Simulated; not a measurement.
Polarisability of neutral hassium, [Rn] 5f14 6d6 7s2, at imaginary frequency. Calculated with a radial shooting solver on a logarithmic mesh with Libxc functionals: scalar-relativistic Kohn-Sham, LDA (Slater exchange, VWN5 correlation), spin-unpolarised, spherical densities, finite nucleus; Fermi nuclear charge, rms radius 5.97 fm (estimated from 0.836 A^(1/3) + 0.57 fm). Response by self-consistent Sternheimer equations with the Hartree and adiabatic LDA kernel, the relativistic mass of each level held fixed and spin-orbit coupling left out.

w (hartree),alpha1(iw) (bohr^3)
0.00266,45.92
0.0143,45.81
0.0360,45.17
0.0697,43.30
0.118,39.48
0.186,33.66
0.280,26.68
0.413,19.72
0.605,13.69
0.892,8.935
1.35,5.451
2.12,3.051
3.59,1.503
6.94,0.5856
17.5,0.1330

Static values: alpha1 = 45.93 bohr^3 (6.806 angstrom^3; uncoupled 98.36). C6 = 578.2, triple-dipole C9 = 18050 atomic units. One-pole (London) frequency 4 C6 / (3 alpha1^2) = 0.366 hartree, against 0.198 for minus the highest occupied eigenvalue. Recommended static value: 36 bohr^3 (Schwerdtfeger and Nagle, 2023 table).

Beside tabulated values, note that spin-unpolarised runs miss the spin-polarisation part of the exchange energy of open shells.

Cost: the run behind this needed 2.6 s of wall time on one thread (processor not recorded).
